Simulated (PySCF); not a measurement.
Work out the structure from these simulated measurements.

Formula: C2H7ISi.

- 1H NMR: chemical shifts (computed TMS as zero) by class: 5.23 (1 H), 0.56 (6 H) ppm [GIAO B3LYP/pcSseg-1 (def2-TZVP on I)]
- Valence photoelectron: vertical ionisation energy: 9.51 eV [ΔSCF B3LYP/def2-SVPD]
- Rotational structure: rotational constants A, B, C: 5.296, 1.456, 1.226 GHz [PBE0-D3(BJ)/def2-SVP]
- NMR, other nuclei: isotropic shieldings of nuclei other than C and H, by class: 318 (1 Si) ppm [GIAO B3LYP/pcSseg-1 (def2-TZVP on I)]
- 13C NMR: chemical shifts (computed TMS as zero) by class: 5.6 (2 C) ppm [GIAO B3LYP/pcSseg-1 (def2-TZVP on I)]
- UV, first state: lowest singlet excitation: 5.59 eV (222 nm, f = 0.010) [TDDFT B3LYP/def2-SVPD]
- UV, strongest line: among the 10 lowest singlet transitions: S3 at 6.54 eV (190 nm, f = 0.079) [TDDFT B3LYP/def2-SVPD]

The electronic properties come from PySCF, for the isolated species, density fitting. Levels stand in brackets. Isolated species at its PBE0-D3(BJ)/def2-SVP geometry, gas phase. Atoms past krypton carry effective core potentials; spin–orbit coupling is left out. Each NMR value is the plain mean over a class of atoms that symmetry, rotation or inversion makes alike.

Task: Give a SMILES that accounts for the data.

Result: 2 carbons fall into 1 class: carbon bonded to Si and 3 H (5.6 ppm, 2 C). Hydrogen classes from least to most shielded: 1 H on a silicon bonded to 2 C, I and H (5.23 ppm), 6 H on 2 like atoms (carbon bonded to Si and 3 H) (0.56 ppm). The other shieldings belong to: 318 ppm, silicon bonded to 2 C, I and H. By its constants the optimised geometry is an asymmetric top. Structure: SiHMe2I, `C[SiH](C)I`. The assignments are read from this structure; whether some other isomer fits the data as well wasn't checked.

Wall time of the runs with 11 atoms in the input: B3LYP/pcSseg-1 I:def2-TZVP NMR shielding, 13 s; PBE0-D3(BJ)/def2-SVP geometry optimisation, 29 s; TDDFT B3LYP/def2-SVPD, 30 s. They ran on one thread (processor not recorded). This isn't a like-for-like benchmark.
